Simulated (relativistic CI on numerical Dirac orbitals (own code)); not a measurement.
**Calculated levels, Og CXVIII**

These numbers are calculated, not measured: Dirac equation for one electron, model QED (radiative potential, 1s self-energy scaled to tabulated hydrogen-like ionisation energies) (own radial code, finite nucleus).

Configurations in the expansion: 1s, 2s, 2p, 3s, 3p, 3d, 4s, 4p, 4d, 4f, 5s, 5p, 5d, 5f, 5g, 6s, 6p, 6d. Levels of other configurations are missing.

The lowest level is 1s 2S_1/2, with 100 % of that term; Hund's rules for 1s give 2S with J = 1/2, in agreement.

| No. | Configuration | Term | J | E (eV) | % | Landé g | Lifetime (s) |
| --- | --- | --- | --- | --- | --- | --- | --- |
| 1 | 1s | 2S | 1/2 | 0 | 100 | 1.366 |  |
| 2 | 2p | 2P° | 1/2 | 180154 | 100 | 0.492 | 7.82e-18 |
| 3 | 2s | 2S | 1/2 | 180881 | 100 | 1.831 |  |
| 4 | 2p | 2P° | 3/2 | 197317 | 100 | 1.230 | 1.05e-17 |
| 5 | 3p | 2P° | 1/2 | 219479 | 100 | 0.594 | 3.24e-17 |
| 6 | 3s | 2S | 1/2 | 219685 | 100 | 1.931 | 1.79e-16 |
| 7 | 3d | 2D | 3/2 | 224569 | 100 | 0.753 | 5.76e-17 |
| 8 | 3p | 2P° | 3/2 | 224579 | 100 | 1.287 | 3.25e-17 |
| 9 | 3d | 2D | 5/2 | 225566 | 100 | 1.157 | 7.59e-17 |
| 10 | 4p | 2P° | 1/2 | 232377 | 100 | 0.628 | 8.25e-17 |
| 11 | 4s | 2S | 1/2 | 232459 | 100 | 1.964 | 3.20e-16 |
| 12 | 4d | 2D | 3/2 | 234464 | 100 | 0.773 | 1.28e-16 |
| 13 | 4p | 2P° | 3/2 | 234468 | 100 | 1.308 | 7.45e-17 |
| 14 | 4f | 2F° | 5/2 | 234890 | 100 | 0.832 | 3.24e-16 |
| 15 | 4d | 2D | 5/2 | 234891 | 100 | 1.176 | 1.71e-16 |
| 16 | 4f | 2F° | 7/2 | 235085 | 100 | 1.119 | 3.56e-16 |
| 17 | 5p | 2P° | 1/2 | 238012 | 100 | 0.642 | 1.68e-16 |
| 18 | 5s | 2S | 1/2 | 238052 | 100 | 1.979 | 5.66e-16 |
| 19 | 5d | 2D | 3/2 | 239053 | 100 | 0.783 | 2.44e-16 |
| 20 | 5p | 2P° | 3/2 | 239055 | 100 | 1.317 | 1.43e-16 |
| 21 | 5f | 2F° | 5/2 | 239272 | 100 | 0.841 | 6.10e-16 |
| 22 | 5d | 2D | 5/2 | 239273 | 100 | 1.185 | 3.24e-16 |
| 23 | 5g | 2G | 7/2 | 239372 | 100 | 0.873 | 1.12e-15 |
| 24 | 5f | 2F° | 7/2 | 239373 | 100 | 1.128 | 6.74e-16 |
| 25 | 5g | 2G | 9/2 | 239431 | 100 | 1.096 | 1.17e-15 |
| 26 | 6p | 2P° | 1/2 | 240945 | 100 | 0.650 | 2.98e-16 |
| 27 | 6s | 2S | 1/2 | 240968 | 100 | 1.986 | 9.34e-16 |
| 28 | 6d | 2D | 3/2 | 241535 | 100 | 0.788 | 4.14e-16 |
| 29 | 6p | 2P° | 3/2 | 241536 | 100 | 1.323 | 2.46e-16 |
| 30 | 6d | 2D | 5/2 | 241662 | 100 | 1.190 | 5.50e-16 |

Energies count from the lowest computed level; ° marks odd parity; lifetimes are radiative, by E1, M1, E2, M2, E3 decay to levels of this space only; some are left blank where a channel outside the calculation adds to the decay or the decay crosses a small, uncertain gap.

The run behind this took 2.4 s of wall time on one thread (processor not recorded).
